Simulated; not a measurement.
Basis-set extrapolation for CBCl2F3, SMILES `FC(F)(F)B(Cl)Cl` (PBE0-D4/def2-TZVP geometry, frozen core). Multiplicity 1, RHF reference.

```tsv
	def2-TZVPP	def2-QZVPP
HF	-1280.136501	-1280.176771
MP2 correlation	-1.364766	-1.492821
CCSD(T) correlation	-1.451029	not run
```

Energies in hartree. Use E(X) = E(∞) + A·exp(−7.88·√X) for Hartree–Fock and E(X) = E(∞) + B·X^(−2.97) for correlation, with X = 3 and 4, and add CCSD(T) minus MP2 of the smaller set to the MP2 limit.

Task: What is the CCSD(T) energy at the basis-set limit?

Result: HF limit: -1280.176771 + (-0.040270) × 0.13774 = -1280.18232. MP2 limit: -1.492821 + (-0.128055) × 0.74074 = -1.58768. Higher-order term: -1.451029 − (-1.364766) = -0.08626. Total: -1281.85626 hartree, 705.6 kJ/mol below CCSD(T)/def2-TZVPP.

Wall times of runs on this molecule (7 atoms): PBE0-D4/def2-TZVPP single point, 3.7 s; CCSD(T)/def2-TZVPP single point, 4.4 min. They ran on 4 threads of Arm Neoverse V1. The hosts were shared, and the program was a development build.
